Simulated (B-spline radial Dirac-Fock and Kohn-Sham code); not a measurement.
**Magnetic form factor of the 5d shell of Pu¹⁹⁺**

System: Pu¹⁹⁺ in the configuration 1s2 2s2 2p6 3s2 3p6 3d10 4s2 4p6 4d10 4f14 5s2 5p6 5d7.

Input file task.json (cfg lists n, l and occupation; rrms is the nuclear radius in fm):

```json
{"items": [{
  "Z": 94,
  "q": 19,
  "cfg": [[1, 0, 2], [2, 0, 2], [2, 1, 6], [3, 0, 2], [3, 1, 6], [3, 2, 10], [4, 0, 2], [4, 1, 6], [4, 2, 10], [4, 3, 14], [5, 0, 2], [5, 1, 6], [5, 2, 7]],
  "A": 244,
  "rrms": 5.8948,
  "do": ["scatter"],
  "s": [0.0, 0.1, 0.12, 0.15, 0.18, 0.22, 0.27, 0.32, 0.39, 0.48, 0.58, 0.71, 0.86, 1.05, 1.28, 1.55, 1.89, 2.3, 2.8, 3.4, 4.14, 5.04, 6.13],
  "pz": [0, 0.1, 0.2, 0.3, 0.4, 0.5, 0.6, 0.8, 1.0, 1.2, 1.4, 1.6, 1.8, 2.0, 2.5, 3.0, 4.0, 5.0, 7.0, 10.0, 15.0, 20.0, 30.0, 40.0, 60.0, 100.0],
  "hv_scatter": [8047.8, 10000, 17479.3, 20000, 100000, 200000, 500000, 1000000]
}]}
```

Command: `python xray_run.py task.json out`

Calculated with a radial B-spline solver, using Dirac-Fock densities. ⟨j_K⟩ is the integral of the 5d radial density with the spherical Bessel function j_K(4πsr), s = sin θ/λ.

| s (Å⁻¹) | ⟨j0⟩ | ⟨j2⟩ | ⟨j4⟩ |
| --- | --- | --- | --- |
| 0 | 1.0000 | 0.0000 | 0.0000 |
| 0.1 | 0.9518 | 0.0191 | 0.0001 |
| 0.12 | 0.9312 | 0.0272 | 0.0003 |
| 0.15 | 0.8942 | 0.0415 | 0.0006 |
| 0.18 | 0.8507 | 0.0580 | 0.0013 |
| 0.22 | 0.7842 | 0.0826 | 0.0027 |
| 0.27 | 0.6907 | 0.1156 | 0.0058 |
| 0.32 | 0.5903 | 0.1488 | 0.0106 |
| 0.39 | 0.4477 | 0.1907 | 0.0208 |
| 0.48 | 0.2781 | 0.2289 | 0.0397 |
| 0.58 | 0.1278 | 0.2437 | 0.0659 |
| 0.71 | 0.0083 | 0.2201 | 0.1008 |
| 0.86 | -0.0357 | 0.1546 | 0.1284 |
| 1.05 | -0.0110 | 0.0644 | 0.1301 |
| 1.28 | 0.0362 | 0.0003 | 0.0922 |
| 1.55 | 0.0500 | -0.0087 | 0.0365 |

Radial moments of the shell: ⟨r²⟩ = 0.6684, ⟨r⁴⟩ = 0.6302, ⟨r⁶⟩ = 0.7758 in powers of bohr.
